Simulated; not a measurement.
Bh I, configuration [Hg] 5f14 6p5.75 6d5.25 7s2 (fractional occupations, a model configuration).

Calculated with a radial shooting solver on a logarithmic mesh with Libxc functionals: Dirac Kohn-Sham, exchange-only PBE, spin-unpolarised, spherical densities, point nucleus; open shells fill j = l - 1/2 first.

Energy parts (eV):
total: -1139563.16
kinetic: 1575156.90
electron-nucleus: -3109615.28
Hartree: 412185.47
exchange: -17290.24

Orbitals (lengths in bohr, moments of r in powers of bohr; r(max) is where P^2 peaks):
| orbital | occ. | eigenvalue (eV) | <1/r> | <r^4> | <r> | r(max) |
|---|---|---|---|---|---|---|
| 1s1/2 | 2 | -170166.9 | 169.7 | 8.184e-08 | 0.01063 | 0.005883 |
| 2s1/2 | 2 | -33817.99 | 44.62 | 0.00001016 | 0.04373 | 0.03761 |
| 2p1/2 | 2 | -32716.90 | 44.30 | 5.510e-06 | 0.03450 | 0.02535 |
| 2p3/2 | 4 | -24296.14 | 27.21 | 0.00001446 | 0.04706 | 0.03652 |
| 3s1/2 | 2 | -8930.493 | 15.74 | 0.0003646 | 0.1153 | 0.1077 |
| 3p1/2 | 2 | -8439.980 | 15.57 | 0.0003007 | 0.1074 | 0.09868 |
| 3p3/2 | 4 | -6424.325 | 11.02 | 0.0006036 | 0.1297 | 0.1205 |
| 3d3/2 | 4 | -5715.489 | 10.92 | 0.0003670 | 0.1109 | 0.09142 |
| 3d5/2 | 6 | -5353.322 | 10.19 | 0.0004403 | 0.1171 | 0.09686 |
| 4s1/2 | 2 | -2475.992 | 6.704 | 0.006943 | 0.2480 | 0.2386 |
| 4p1/2 | 2 | -2247.714 | 6.564 | 0.006829 | 0.2445 | 0.2337 |
| 4p3/2 | 4 | -1684.210 | 5.014 | 0.01251 | 0.2860 | 0.2740 |
| 4d3/2 | 4 | -1344.454 | 4.845 | 0.01208 | 0.2781 | 0.2601 |
| 4d5/2 | 6 | -1249.634 | 4.584 | 0.01404 | 0.2894 | 0.2707 |
| 4f5/2 | 6 | -802.4756 | 4.362 | 0.01204 | 0.2696 | 0.2230 |
| 4f7/2 | 8 | -775.1437 | 4.264 | 0.01292 | 0.2749 | 0.2275 |
| 5s1/2 | 2 | -605.9187 | 3.071 | 0.1055 | 0.4959 | 0.4791 |
| 5p1/2 | 2 | -508.4956 | 2.947 | 0.1187 | 0.5077 | 0.4865 |
| 5p3/2 | 4 | -353.5365 | 2.345 | 0.2193 | 0.5921 | 0.5642 |
| 5d3/2 | 4 | -216.1289 | 2.134 | 0.3092 | 0.6346 | 0.5884 |
| 5d5/2 | 6 | -193.7973 | 2.026 | 0.3655 | 0.6615 | 0.6113 |
| 5f5/2 | 6 | -36.4700 | 1.594 | 1.159 | 0.8223 | 0.6808 |
| 5f7/2 | 8 | -32.3907 | 1.550 | 1.312 | 0.8447 | 0.6949 |
| 6s1/2 | 2 | -96.1757 | 1.314 | 2.175 | 1.053 | 0.9753 |
| 6p1/2 | 2 | -64.3682 | 1.188 | 3.197 | 1.147 | 1.039 |
| 6p3/2 | 3.75 | -36.6424 | 0.9261 | 7.453 | 1.406 | 1.247 |
| 6d3/2 | 4 | -4.3552 | 0.6146 | 62.40 | 2.136 | 1.609 |
| 6d5/2 | 1.25 | -2.7694 | 0.5535 | 111.7 | 2.391 | 1.727 |
| 7s1/2 | 2 | -6.4412 | 0.4347 | 159.3 | 2.937 | 2.446 |

The highest occupied level is 6d5/2 at -2.769 eV. Summed over all electrons, <r^2> = 86.40 bohr^2, which gives a Langevin (diamagnetic) susceptibility term of -68.4 x 10^-6 cm^3/mol. The density falls to 0.001 e/bohr^3 at r = 4.77 bohr.

Time and hardware: the calculation behind this took 0.31 s of wall time on one thread (processor not recorded).
